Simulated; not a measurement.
Values are calculated unless marked as measured or tabulated.
Hg+, configuration [Kr] 4d10 4f14 5s2 5p5.75 5d10 6s1 6p0.25 (fractional occupations, a model configuration).

Code: a radial shooting solver on a logarithmic mesh with Libxc functionals. Model: Dirac Kohn-Sham, LDA (Slater exchange, Perdew-Wang correlation), spin-unpolarised, spherical densities, finite nucleus; open shells are shared between the two j in proportion to 2j + 1; Fermi nuclear charge, rms radius 5.4648 fm.

Energy parts (eV):
part                       energy
total                  -534582.30
kinetic                 616092.46
electron-nucleus      -1347658.63
Hartree                 206845.47
exchange-correlation     -9861.60

Orbitals (lengths in bohr, moments of r in powers of bohr; r(90%) holds 90 % of the orbital's charge):
orbital       occ.  eigenvalue (eV)  r(90%)       <r^4>  small-component weight
1s1/2            2        -82941.64  0.0304   4.007e-07                9.24e-02
2s1/2            2        -14699.83   0.109  0.00005803                2.12e-02
2p1/2            2        -14113.55  0.0951  0.00003434                2.13e-02
2p3/2            4        -12168.04   0.107  0.00005389                1.89e-02
3s1/2            2        -3496.179   0.265    0.002107                7.10e-03
3p1/2            2        -3230.271   0.257    0.001830                7.06e-03
3p3/2            4        -2799.447   0.279    0.002551                6.35e-03
3d3/2            4        -2355.601   0.252    0.001684                6.24e-03
3d5/2            6        -2263.200   0.259    0.001861                6.05e-03
4s1/2            2        -776.6371   0.573     0.04700                2.43e-03
4p1/2            2        -662.4422   0.583     0.04990                2.33e-03
4p3/2            4        -558.1574   0.632     0.06893                2.06e-03
4d3/2            4        -370.6275   0.661     0.08140                1.86e-03
4d5/2            6        -351.1792   0.677     0.08972                1.79e-03
4f5/2            6        -109.5473   0.766      0.1548                1.42e-03
4f7/2            8        -105.3482   0.777      0.1640                1.39e-03
5s1/2            2        -129.0990    1.29       1.202                6.29e-04
5p1/2      1.91667         -91.1612    1.40       1.690                5.44e-04
5p3/2      3.83333         -72.5998    1.55       2.503                4.57e-04
5d3/2            4         -21.5813    2.19       10.25                2.62e-04
5d5/2            6         -19.6447    2.29       12.27                2.43e-04
5f5/2            0          -0.9472    22.1       97000                1.42e-06
5f7/2            0          -0.9472    22.1       97020                1.42e-06
6s1/2            1         -15.7516    3.62       73.34                8.42e-05
6p1/2    0.0833333          -9.1377    4.60       190.8                5.13e-05
6p3/2     0.166667          -7.7956    5.11       290.0                4.11e-05
6d3/2            0          -2.4651    9.95        4108                1.16e-05
6d5/2            0          -2.4044    10.2        4515                1.13e-05
7s1/2            0          -3.7441    9.27        3173                1.50e-05
7p1/2            0          -2.4381    12.1        9118                9.48e-06
7p3/2            0          -2.2192    13.1       12590                8.15e-06

The highest occupied level is 6p3/2 at -7.796 eV. The density falls to 0.001 e/bohr^3 at r = 4.00 bohr. Summed over all electrons, <r^2> = 52.36 bohr^2, which gives a Langevin (diamagnetic) susceptibility term of -41.5 x 10^-6 cm^3/mol.

The run behind this took 0.22 s of wall time on one thread (processor not recorded).
